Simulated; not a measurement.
A made-up structure of C2H3OSi (charge -1), closed shell:

```tsv
atom	x (Å)	y (Å)	z (Å)
O1	1.4538	-2.3688	1.5860
C2	0.9060	-1.4775	0.9891
C3	0.3360	-0.5509	0.3683
Si4	-0.4524	0.7373	-0.4934
H5	0.3487	1.3571	-1.6144
H6	-0.8434	1.9351	0.3401
H7	1.1069	-1.6873	2.0085
```

It is relaxed with PBE-D4/def2-SVPD and then PBE0-D4/def2-TZVPD. Atoms count as bonded within 1.22 times the sum of their covalent radii (H–H: 0.88 Å). The end point is not checked to be a true minimum.

Question: Does its bonding change? (Judge from chemistry; the calculation decides.)

Answer: By the calculation: Yes. Formed: none; broken: C2–H7.

Where it ends: The first stage lowers the energy by 4.56 eV in 15 steps. It ends as C₂H₃OSi ([OH][C][C][SiH2]), total charge -1:
O1  (1.196, -2.342, 1.676)
C2  (0.687, -1.337, 0.969)
C3  (0.192, -0.448, 0.303)
Si4  (-0.718, 0.770, -0.814)
H5  (0.530, 1.436, -1.417)
H6  (-0.941, 1.862, 0.246)
H7  (1.911, -1.997, 2.221)
(Å)

Labels in which every atom is bracketed show which atoms are joined, not bond orders.

For scale, one of the runs: PBE0-D4/def2-TZVPD relaxation, 184 basis functions, launched by `dft run in.yaml --threads 2 --pin off --events-out ev --progress --plain --max-ram 4352MiB`. Hardware: 2 CPU threads of an Arm Neoverse V1, shared host. Wall time about 33 s.
